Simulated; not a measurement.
Consider the homolysis of the C–Si bond: `O[SiH2]C[Si](O)(F)F` → `[CH2][Si](O)(F)F`• + `O[SiH2]`•.

Program: an electronic-structure code. Geometries: PBE0-D4/def2-TZVP. ΔE: electronic, gas phase. CCSD(T)/CBS adds triple-zeta CCSD(T) − MP2 to the extrapolated MP2 energy (def2 sets, frozen cores). This one scheme is used for every species. DFT in def2-TZVPP. Open shells (•) are unrestricted, without spin–orbit coupling. Each species was taken in one conformer, which may not be the lowest.

`O[SiH2]C[Si](O)(F)F`:

```xyz
13

O     0.564   -0.831   -1.997
Si    1.152   -1.133   -0.494
C     0.829    0.335    0.638
Si   -0.934    0.787    0.793
O    -1.639    0.637   -0.672
F    -1.683   -0.145    1.836
F    -1.163    2.264    1.327
H    -0.316   -0.438   -2.010
H     0.531   -2.336    0.124
H     2.610   -1.354   -0.644
H     1.226    0.118    1.636
H     1.379    1.197    0.245
H    -2.555    0.899   -0.783
```

`[CH2][Si](O)(F)F`•:

Z-matrix (Å, degrees):
```
Si
O 1 1.619
F 1 1.588 2 110.5
C 1 1.814 2 108.7 3 122.8
F 1 1.588 2 110.6 3 -114.4
H 2 0.958 1 119.7 3 57.0
H 4 1.084 1 121.9 2 -0.2
H 4 1.084 1 122.4 2 179.8
```

`O[SiH2]`•:

```xyz
5

O    -0.500    0.719   -0.705
Si   -0.019   -0.184    0.593
H    -1.057    0.291   -1.356
H     0.597   -1.476    0.154
H     0.979    0.650    1.314
```

```json
{"level": "PBE-D4", "ΔE (kJ/mol)": "394.8", "difference from CCSD(T)/CBS": "-17.6"}
{"level": "r2SCAN-D4", "ΔE (kJ/mol)": "381.2", "difference from CCSD(T)/CBS": "-31.2"}
{"level": "PBE0-D4", "ΔE (kJ/mol)": "397.4", "difference from CCSD(T)/CBS": "-15.0"}
{"level": "ωB97X-V", "ΔE (kJ/mol)": "412.2", "difference from CCSD(T)/CBS": "-0.2"}
{"level": "ωB97M-V", "ΔE (kJ/mol)": "417.1", "difference from CCSD(T)/CBS": "4.7"}
{"level": "B2PLYP", "ΔE (kJ/mol)": "388.5", "difference from CCSD(T)/CBS": "-23.9"}
{"level": "PBE", "ΔE (kJ/mol)": "382.2", "difference from CCSD(T)/CBS": "-30.2"}
{"level": "r2SCAN", "ΔE (kJ/mol)": "377.7", "difference from CCSD(T)/CBS": "-34.7"}
{"level": "PBE0", "ΔE (kJ/mol)": "386.2", "difference from CCSD(T)/CBS": "-26.2"}
{"level": "MP2/def2-TZVPP", "ΔE (kJ/mol)": "418.4", "difference from CCSD(T)/CBS": "6.0"}
{"level": "SCS-MP2/def2-TZVPP", "ΔE (kJ/mol)": "410.1", "difference from CCSD(T)/CBS": "-2.3"}
{"level": "CCSD/def2-TZVPP", "ΔE (kJ/mol)": "392.9", "difference from CCSD(T)/CBS": "-19.5"}
{"level": "CCSD(T)/def2-TZVPP", "ΔE (kJ/mol)": "403.4", "difference from CCSD(T)/CBS": "-9.0"}
{"level": "SCS-MP2/def2-QZVPP", "ΔE (kJ/mol)": "415.7", "difference from CCSD(T)/CBS": "3.3"}
{"level": "HF/CBS(def2)", "ΔE (kJ/mol)": "284.5", "difference from CCSD(T)/CBS": "-127.9"}
{"level": "CCSD/CBS(def2)", "ΔE (kJ/mol)": "402.0", "difference from CCSD(T)/CBS": "-10.4"}
{"level": "CCSD(T)/CBS", "ΔE (kJ/mol)": "412.4", "difference from CCSD(T)/CBS": "0"}
```

Largest T1 diagnostic among the species: 0.015.

The D4 term adds +20.1 kJ/mol with B3LYP and +11.2 kJ/mol with PBE0; it sums over pairs of atoms, weighted by their polarisabilities, and B3LYP, whose exchange is more repulsive, gets the larger term. From PBE to PBE0 (25 % exact exchange), in def2-TZVPP and without D4, ΔE moves by +4.0 kJ/mol. In def2-TZVPP, CCSD(T) changes the Hartree–Fock value by +117.1 kJ/mol (the triples alone add +10.4 kJ/mol) and MP2 changes it by +132.1 kJ/mol; breaking electron pairs costs correlation energy, which Hartree–Fock lacks.

B3LYP here is the variant with VWN-RPA as its local correlation; programs differ in this.

CCSD(T)/CBS has its own doubt, a few kJ/mol and more with outer-core shells, so smaller differences from it don't rank the levels.

Wall-clock times of runs on species here (5 to 13 atoms): PBE-D4/def2-TZVPP single point (3 runs), 1.8 to 5.5 s each on 2 to 4 threads, plus one NVIDIA H100 GPU for one of the runs; r2SCAN-D4/def2-TZVPP single point (3 runs), 3.7 to 5.5 s each on 2 to 4 threads, plus one NVIDIA H100 GPU for one of the runs; B97M-V/def2-TZVPP single point (2 runs), 6 to 9 s each on 2 to 4 threads; CCSD(T)/def2-QZVPP single point, 11 s on one NVIDIA H100 GPU, with 2 threads; CCSD(T)/def2-TZVPP single point (3 runs), 15 s to 5 min each on 2 to 4 threads, plus one NVIDIA H100 GPU for one of the runs; PBE0-D4/def2-TZVP vibrational analysis (2 runs), 35 to 86 s each on 2 to 4 threads. They ran on AMD EPYC 7R13 or Arm Neoverse V2 (where recorded). Some hosts and some GPUs were shared, so the times are rough. The program was a development build.
